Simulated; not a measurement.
Reactions of CH₉FN₂OSi₂ (`CO[SiH](N)[SiH](N)F`).

Program: an electronic-structure code. Geometries: PBE0-D4/def2-TZVP. ΔE: electronic, gas phase. CBS: MP2 limit from def2 TZ/QZ plus the TZ coupled-cluster correction, frozen cores. This one scheme is used for every species. DFT in def2-TZVPP. B3LYP here is the variant with VWN-RPA as its local correlation; programs differ in this. For Br, Se outer-core shells are correlated without core-valence functions, which leaves a few kJ/mol of doubt a bond. Scalar relativity is left out up to krypton. Each species was taken in one conformer, which may not be the lowest.

```csv
reaction,CCSD(T)/CBS(def2) (kJ/mol)
`CO[Si@@H](N)[Si@H](N)F` → `CO[SiH](N)N` + `F[SiH]`,?
`CO[Si@@H](N)[Si@H](N)F` + NH₃ → `N[SiH](N)F` + `CO[SiH2]N`,-89
`CO[Si@@H](N)[Si@H](N)F` + HBr → `CO[SiH](N)Br` + `N[SiH2]F`,?
`CO[Si@@H](N)[Si@H](N)F` + H₂ → `CO[SiH2]N` + `N[SiH2]F`,-36
`CO[Si@@H](N)[Si@H](N)F` + HCl → `CO[SiH](N)Cl` + `N[SiH2]F`,?
`CO[Si@@H](N)[Si@H](N)F` + `N[SiH](N)O` → `N[Si@H](O)N[Si@@H](N)F` + `CO[SiH2]N`,-105
`CO[Si@@H](N)[Si@H](N)F` + H₂Se → `N[SiH](F)[SeH]` + `CO[SiH2]N`,-80
`CO[Si@@H](N)[Si@H](N)F` + `O[SiH3]` → `CO[SiH](N)O[SiH3]` + `N[SiH2]F`,-155
`CO[Si@@H](N)[Si@H](N)F` → `N[SiH](N)F` + `CO[SiH]`,155
`CO[Si@@H](N)[Si@H](N)F` + CH₃SH → `CS[SiH](N)F` + `CO[SiH2]N`,-83
```

Q: Fill in the missing values. (An estimate is asked.)

A: Computed: `CO[Si@@H](N)[Si@H](N)F` → `CO[SiH](N)N` + `F[SiH]`: +187.4 kJ/mol; `CO[Si@@H](N)[Si@H](N)F` + HBr → `CO[SiH](N)Br` + `N[SiH2]F`: -127.1 kJ/mol; `CO[Si@@H](N)[Si@H](N)F` + HCl → `CO[SiH](N)Cl` + `N[SiH2]F`: -130.0 kJ/mol.

Largest T1 diagnostic: 0.015, for `CO[SiH]`.

Wall-clock times of runs on species here (2 to 16 atoms): PBE0-D4/def2-TZVPP single point (21 runs), 0.05 to 15 s each on 2 to 4 threads, plus one NVIDIA H100 GPU for 4 of the runs; PBE0-D4/def2-TZVP relaxation (21 runs), 0.15 to 98 s each on 2 to 4 threads, plus one NVIDIA H100 GPU for 6 of the runs. They ran on various AMD EPYC, Arm Neoverse and Intel Xeon processors (where recorded). Some hosts and some GPUs were shared with other jobs. The program was a development build.
